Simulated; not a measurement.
Reaction (formal exchange of groups at a B–Ga bond): `O[BH][GaH2]` + `BC` → `BCBO` + `[GaH3]`

Calculated with an electronic-structure code (gas phase, PBE0-D4/def2-TZVP geometries, no zero-point term in ΔE). CBS: MP2 limit from def2 TZ/QZ plus the TZ coupled-cluster correction, frozen cores. This one scheme is used for every species. Functionals use def2-TZVPP. For Ga outer-core shells are correlated without core-valence functions, which leaves a few kJ/mol of doubt a bond. Scalar relativity is left out up to krypton. One conformer a species, not always the lowest.

(1) Is it downhill or uphill in electronic energy at CCSD(T)/CBS, and by how much? (Estimate.)

(2) What do these levels give: LDA (SPW92), r2SCAN-D4, B97M-V, PBE0-D4, PBE, LC-ωPBE? (Estimate.)

Largest T1 diagnostic among the species: 0.014.

Answers

(1) The calculation gave: Downhill: ΔE = -38.2 kJ/mol.

(2) The calculation gave: LDA (SPW92) -45.1, r2SCAN-D4 -42.8, B97M-V -49.7, PBE0-D4 -39.7, PBE -35.5, LC-ωPBE -40.7 kJ/mol.

From PBE to PBE0 (25 % exact exchange), in def2-TZVPP and without D4, ΔE moves by −3.1 kJ/mol. Leaving LDA and LC-ωPBE aside and taking each functional with its dispersion term where it has one, the values, not all of them listed here, spread over 13.7 kJ/mol, from B97M-V to BLYP-D4. LDA lies −9.6 kJ/mol from PBE without D4.

Wall times of runs on species here (4 to 10 atoms): PBE0-D4/def2-TZVPP single point (4 runs), 0.75 to 7.5 s each; PBE0-D4/def2-TZVP vibrational analysis (4 runs), 14 s to 2.5 min each. They ran on 2 threads of Arm Neoverse V2 or Intel Xeon at 2.5 GHz (where recorded). Some hosts were shared, so the times are rough. The program was a development build.
